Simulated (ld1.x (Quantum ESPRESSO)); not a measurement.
**Building the ultrasoft potential for Ge (PW91, scalar-relativistic).**

Input for ld1.x (Quantum ESPRESSO) 7.5:

```
&input
   title='Ge', zed=32., rel=1, dft='PW91', iswitch=3,
   config='[Ar] 3d10 4s2 4p0',
   nld=3, rlderiv=2.05, eminld=-6.0, emaxld=5.0, deld=0.02
 /
 &inputp
   pseudotype=3, tm=.true., lloc=-1, rcloc=0.85,
   nlcc=.true., new_core_ps=.true., rcore=0.70,
   file_pseudopw='Ge.UPF', file_wfcaegen='ae.wfc', file_wfcncgen='nc.wfc', file_beta='beta', file_chi='chi', file_wfcusgen='us.wfc'
 /
6
4S  1  0   2.00   0.00  1.20  1.25  0.0
4S  1  0   0.00  -1.80  1.20  1.25  0.0
4P  2  1   0.00   0.00  1.80  1.90  0.0
4P  2  1   0.00  -0.05  1.80  1.90  0.0
3D  3  2  10.00   0.00  0.80  0.95  0.0
3D  3  2   0.00  -2.75  0.80  0.95  0.0
 &test
   configts(1)='3d10 4s2 4p0'
 /
```

Command:

```bash
ld1.x < Ge.in > Ge.out
```

The program printed (shortened: banner, matrices, multipoles, cross overlaps and the repeated all-electron block are left out):

```
[... start of the log left out ...]
       Zero norm: self consistency problem; state:  2 (l=  0, j=0.0)

     ------------------- End of pseudopotential generation -------------------

     Computing logarithmic derivative in   2.04528
       Zero norm: self consistency problem; state:  2 (l=  0, j=0.0)
       Zero norm: self consistency problem; state:  2 (l=  0, j=0.0)
       Zero norm: self consistency problem; state:  2 (l=  0, j=0.0)
       Zero norm: self consistency problem; state:  2 (l=  0, j=0.0)
       Zero norm: self consistency problem; state:  2 (l=  0, j=0.0)
       Zero norm: self consistency problem; state:  2 (l=  0, j=0.0)
       Zero norm: self consistency problem; state:  2 (l=  0, j=0.0)
       Zero norm: self consistency problem; state:  2 (l=  0, j=0.0)
       Zero norm: self consistency problem; state:  2 (l=  0, j=0.0)
       Zero norm: self consistency problem; state:  2 (l=  0, j=0.0)
       Zero norm: self consistency problem; state:  2 (l=  0, j=0.0)
       Zero norm: self consistency problem; state:  2 (l=  0, j=0.0)
       Zero norm: self consistency problem; state:  2 (l=  0, j=0.0)
       Zero norm: self consistency problem; state:  2 (l=  0, j=0.0)
       Zero norm: self consistency problem; state:  2 (l=  0, j=0.0)
       Zero norm: self consistency problem; state:  2 (l=  0, j=0.0)
       Zero norm: self consistency problem; state:  2 (l=  0, j=0.0)
       Zero norm: self consistency problem; state:  2 (l=  0, j=0.0)
       Zero norm: self consistency problem; state:  2 (l=  0, j=0.0)
       Zero norm: self consistency problem; state:  2 (l=  0, j=0.0)
       Zero norm: self consistency problem; state:  2 (l=  0, j=0.0)
       Zero norm: self consistency problem; state:  2 (l=  0, j=0.0)
       Zero norm: self consistency problem; state:  2 (l=  0, j=0.0)
       Zero norm: self consistency problem; state:  2 (l=  0, j=0.0)

 %%%%%%%%%%%%%%%%%%%%%%%%%%%%%%%%%%%%%%%%%%%%%%%%%%%%%%%%%%%%%%%%%%%%%%%%%%%%%%
     Error in routine run_pseudo (1):
     Errors in PS-KS equation
 %%%%%%%%%%%%%%%%%%%%%%%%%%%%%%%%%%%%%%%%%%%%%%%%%%%%%%%%%%%%%%%%%%%%%%%%%%%%%%

     stopping ...
```

The run stopped because the pseudo-atom solver did not find the valence states with the expected number of nodes, which is the usual sign of a ghost state.

The run took about 0.51 s on one core of a shared server CPU.
